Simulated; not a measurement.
Species: neutral protactinium. Configuration: [Rn] 5f2 6d1 7s2. Calculated with a radial shooting solver on a logarithmic mesh with Libxc functionals: Dirac Kohn-Sham, BLYP, spin-unpolarised, spherical densities, finite nucleus; open shells fill j = l - 1/2 first; Fermi nuclear charge, rms radius 5.6995 fm.

Radial electron density D(r) = 4 pi r^2 rho(r):

```
   r/bohr * D(r) (the largest magnitude, 176, reaches the edge; | marks zero)
 0.003227 |                         *
 0.004444 |                                 *
  0.00612 |                                        *
 0.008428 |                                           *
  0.01161 |                                          *
  0.01598 |                                      *
  0.02201 |                                       *
  0.03056 |                                               *
  0.04208 |                                                      *
  0.05795 |                                                *
   0.0798 |                                            *
   0.1099 |                                                   *
   0.1513 |                                             *
   0.2084 |                               *
    0.287 |                                     *
   0.3984 |                          *
   0.5487 |             *
   0.7556 |          *
    1.041 |     *
    1.433 |  *
    1.973 | *
    2.718 |*
    3.743 *
    5.195 *
    7.155 *
    9.853 *
    13.57 *
```

D(r) has 4 maxima, at r = 0.00898, 0.0428, 0.119, 0.296 bohr, and minima at 0.0183, 0.0755, 0.212 bohr, inside which lie 2.06, 10.91, 30.10 electrons.

Timing: the calculation behind this took 0.19 s of wall time on one thread (processor not recorded).
